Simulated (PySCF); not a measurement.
Intended: H3N, charge +1, doublet, at a GFN2-xTB geometry (a state made from the parent by changing its charge; the spin is typed, not shown lowest), B3LYP/def2-SVPD, TDA in PySCF.

Here is a job for PySCF.
```python
from pyscf import gto, scf, dft, tdscf

mol = gto.M(
    atom='''
N     0.00000000   -0.00000000    0.00000000
H     0.01502573    1.02772160   -0.01944823
H     0.88265094   -0.52673581    0.01709961
H    -0.89767667   -0.50098579    0.00234863
''',
    basis='def2-svpd',
    charge=1,
    spin=1,
    verbose=4,
)

mf = dft.UKS(mol)
mf.xc = 'b3lyp'
mf.kernel()
td = mf.TDA()
td.nstates = 5
td.analyze()
td.kernel()
```

The log (banner, timings and long lists left out):

```
initial guess = minao
damping factor = 0
level_shift factor = 0
DIIS = <class 'pyscf.scf.diis.CDIIS'>
diis_start_cycle = 1
diis_space = 8
diis_damp = 0
SCF conv_tol = 1e-09
SCF conv_tol_grad = None
SCF max_cycles = 50
direct_scf = True
direct_scf_tol = 1e-13
number electrons alpha = 5  beta = 4
XC library pyscf.dft.libxc version 7.1.2
    S. Lehtola, C. Steigemann, M. J. T. Oliveira, and M. A. L. Marques,  SoftwareX 7, 1–5 (2018)
XC functionals = b3lyp
    P. J. Stephens, F. J. Devlin, C. F. Chabalowski, and M. J. Frisch,  J. Phys. Chem. 98, 11623 (1994)
radial grids:
    Treutler-Ahlrichs [JCP 102, 346 (1995); DOI:10.1063/1.469408] (M4) radial grids

becke partition: Becke, JCP 88, 2547 (1988); DOI:10.1063/1.454033
pruning grids: <function nwchem_prune>
grids dens level: 3
symmetrized grids: False
atomic radii adjust function: <function treutler_atomic_radii_adjust>
small_rho_cutoff = 0
Set gradient conv threshold to 3.16228e-05
tot grids = 43328
init E= -56.371319085946

cycle= 1 E= -56.128490977087  delta_E= 0.243  |g|= 0.178  |ddm|= 1.34
cycle= 2 E= -56.1354550523547  delta_E= -0.00696  |g|= 0.18  |ddm|= 0.28
cycle= 3 E= -56.1492286984836  delta_E= -0.0138  |g|= 0.00966  |ddm|= 0.133
cycle= 4 E= -56.1493198806764  delta_E= -9.12e-05  |g|= 0.0027  |ddm|= 0.0145
cycle= 5 E= -56.1493293290775  delta_E= -9.45e-06  |g|= 0.000558  |ddm|= 0.0049
cycle= 6 E= -56.149329779678  delta_E= -4.51e-07  |g|= 4.27e-05  |ddm|= 0.00127
cycle= 7 E= -56.1493297817111  delta_E= -2.03e-09  |g|= 2.6e-06  |ddm|= 9.52e-05
cycle= 8 E= -56.1493297817158  delta_E= -4.76e-12  |g|= 1.38e-07  |ddm|= 5.29e-06
Extra cycle  E= -56.1493297817158  delta_E= 4.26e-14  |g|= 1.02e-07  |ddm|= 2.79e-07
converged SCF energy = -56.1493297817158  <S^2> = 0.75356458  2S+1 = 2.0035614
Traceback (most recent call last):
  File "input.py", line 21, in <module>
  File "site-packages/pyscf/tdscf/uhf.py", line 573, in analyze
TypeError: unsupported operand type(s) for *: 'NoneType' and 'float'
```

**Question.** Find the mistake and give the fix.

**Answer.** td.analyze() was called ahead of td.kernel(). The run stops with an error: `TypeError: unsupported operand type(s) for *: 'NoneType' and 'float'`. Mend: kernel first.
```diff
 td.nstates = 5
+td.kernel()
 td.analyze()
-td.kernel()
```
The mended run converges to -56.14933 Eh.
